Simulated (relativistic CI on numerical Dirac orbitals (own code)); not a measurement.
Line list: Electric-dipole lines, Cm LVIII

Computed by Dirac-Coulomb-Breit CI, orbitals from a KLI potential per configuration, a model potential for QED, unscaled Slater integrals (own radial code, finite nucleus).

Configuration list (outside the closed core [Ar] 3d10): 4s2.4p6.4d3, 4s2.4p6.4d2.4f, 4s2.4p5.4d4, 4s2.4p5.4d3.4f, 4s.4p6.4d4, 4s.4p6.4d3.4f, 4s2.4p6.4d.4f.5s, 4s2.4p6.4d2.5s, 4s2.4p6.4d2.5p, 4s2.4p5.4d3.5s, 4p6.4d4.4f, 4s2.4p6.4d2.5f, 4s.4p6.4d2.4f.5s, 4s2.4p6.4d.5s.5p, 4s2.4p6.4d2.6s, 4s2.4p6.4d2.6p, 4s2.4p6.4d2.6f, 4s2.4p6.4d2.7p, 4s2.4p6.4d.4f2, 4s2.4p6.4f3, 4s2.4p5.4d.4f3, 4s.4p6.4d.4f3, 4s2.4p6.4f2.5s, 4p6.4d5, 4p5.4d6, 4p5.4d5.4f, 4s2.4p6.4d.5s2, 4s2.4p6.4f.5s2, 4s2.4p5.4d.4f.5s2, 4s.4p6.4d.4f.5s2. Double excitations out of closed p, d and f shells are left out; levels of such configurations are missing from the list, as are those of other unlisted configurations, and high levels can miss mixing partners. These lack a partner that the ground configuration has and come out too high: 4s2.4p6.4d2.5p, 4s2.4p5.4d3.5s, 4s2.4p6.4d2.5f, 4s2.4p6.4d2.6s, 4s2.4p6.4d2.6p.

```
λ vac (Å)                     Lower                          Upper   A (s⁻¹)  log gf  S velocity/length
   19.030    4s2.4p6.4d3 2D_3/2 [1]      4s2.4p5.4d4 4D°_1/2 [249]  1.85e+13    0.30               0.87
   19.457    4s2.4p6.4d3 2G_7/2 [5]      4s2.4p5.4d4 2G°_7/2 [387]  5.06e+12    0.36               0.89
   19.467    4s2.4p6.4d3 4F_5/2 [2]      4s2.4p5.4d4 4D°_3/2 [355]  6.59e+12    0.18               0.89
   19.481    4s2.4p6.4d3 2H_9/2 [4]      4s2.4p5.4d4 2H°_9/2 [381]  7.75e+12    0.64               0.87
   30.519    4s2.4p6.4d3 2D_3/2 [1]    4s2.4p6.4d2.4f 4G°_5/2 [69]  5.80e+12    0.69               0.89
   30.543    4s2.4p6.4d3 4F_5/2 [2]   4s2.4p6.4d2.4f 4G°_7/2 [136]  2.44e+12    0.44               0.88
   30.578    4s2.4p6.4d3 4F_5/2 [2]   4s2.4p6.4d2.4f 4G°_5/2 [135]  3.88e+12    0.51               0.87
   30.588    4s2.4p6.4d3 4P_3/2 [3]   4s2.4p6.4d2.4f 2D°_3/2 [139]  3.05e+12    0.23               0.88
   30.823    4s2.4p6.4d3 4P_3/2 [3]   4s2.4p6.4d2.4f 4G°_5/2 [135]  2.37e+12    0.31               0.87
   30.848    4s2.4p6.4d3 2H_9/2 [4]   4s2.4p6.4d2.4f 2H°_9/2 [138]  1.58e+12    0.35               0.85
   30.870    4s2.4p6.4d3 2G_7/2 [5]   4s2.4p6.4d2.4f 2H°_9/2 [138]  2.91e+12    0.62               0.88
   30.891    4s2.4p6.4d3 2D_3/2 [1]    4s2.4p6.4d2.4f 2D°_3/2 [63]  3.95e+12    0.35               0.89
   30.991    4s2.4p6.4d3 2H_9/2 [4]  4s2.4p6.4d2.4f 2I°_11/2 [137]  4.89e+12    0.93               0.93
   31.031    4s2.4p6.4d3 2G_7/2 [5]   4s2.4p6.4d2.4f 4G°_7/2 [136]  2.82e+12    0.51               0.86
   31.193    4s2.4p6.4d3 4F_7/2 [8]   4s2.4p6.4d2.4f 2F°_7/2 [195]  2.21e+12    0.41               0.88
   31.386    4s2.4p6.4d3 2D_5/2 [7]      4s2.4p5.4d4 2D°_5/2 [150]  2.91e+12    0.41               0.85
   31.438    4s2.4p6.4d3 4F_7/2 [8]   4s2.4p6.4d2.4f 4G°_9/2 [190]  1.63e+12    0.38               0.89
   31.630    4s2.4p6.4d3 4F_9/2 [9]  4s2.4p6.4d2.4f 4G°_11/2 [191]  2.17e+12    0.59               0.93
   31.686    4s2.4p6.4d3 2D_5/2 [7]   4s2.4p6.4d2.4f 2G°_7/2 [144]  2.58e+12    0.49               0.92
   31.691    4s2.4p6.4d3 4F_9/2 [9]   4s2.4p6.4d2.4f 4G°_9/2 [190]  2.12e+12    0.50               0.86
   31.991   4s2.4p6.4d3 2F_7/2 [14]   4s2.4p6.4d2.4f 2G°_9/2 [198]  3.22e+12    0.69               0.91
   31.992  4s2.4p6.4d3 2H_11/2 [13]  4s2.4p6.4d2.4f 2I°_13/2 [194]  3.12e+12    0.83               0.97
   32.083  4s2.4p6.4d3 2H_11/2 [13]  4s2.4p6.4d2.4f 4G°_11/2 [191]  1.88e+12    0.54               0.85
   32.103    4s2.4p6.4d3 4F_5/2 [2]   4s2.4p6.4d2.4f 2G°_7/2 [107]  1.14e+12    0.15               0.91
   32.478    4s2.4p6.4d3 2H_9/2 [4]   4s2.4p6.4d2.4f 2G°_9/2 [111]  1.62e+12    0.41               0.86
   34.167  4s2.4p6.4d3 2H_11/2 [13]      4s2.4p5.4d4 2G°_9/2 [179]  2.64e+12    0.67               0.85
   34.943    4s2.4p6.4d3 2H_9/2 [4]       4s2.4p5.4d4 2F°_7/2 [92]  1.15e+12    0.23               0.83
   34.961   4s2.4p6.4d3 2G_9/2 [17]      4s2.4p5.4d4 4F°_9/2 [211]  2.79e+12    0.71               0.85
   35.536  4s2.4p6.4d3 2H_11/2 [13]     4s2.4p5.4d4 2H°_11/2 [170]  1.57e+12    0.55               0.75
   36.038   4s2.4p6.4d3 2G_9/2 [17]  4s2.4p6.4d2.4f 2H°_11/2 [209]  2.07e+12    0.68               0.97
```

Terms are leading LS components. Brackets give the number of a level in order of energy, since labels repeat. The list gives strong lines, with weight on those to low levels, among the lowest 400 of 9109 levels, so that lines to higher ones, which can be the strongest, are missing. Levels whose partners in the same complex of configurations lie outside the list can be far off, and so can their lines. Rates are taken at the computed energies, electric ones in the length gauge. A velocity-to-length ratio far from 1 marks an uncertain rate.

At this charge energies of transitions that change n are usually good to better than 1 %, and those within a shell (Δn = 0) to a few per cent.

LS names give the leading component of a level, which can be under half, so a name can repeat, a term be missing and a line seem to break the LS rules.

Time and hardware: the run behind this took 9.1 s of wall time on one thread of Intel Xeon 6975P-C (Granite Rapids). The host was shared, so the time is rough.
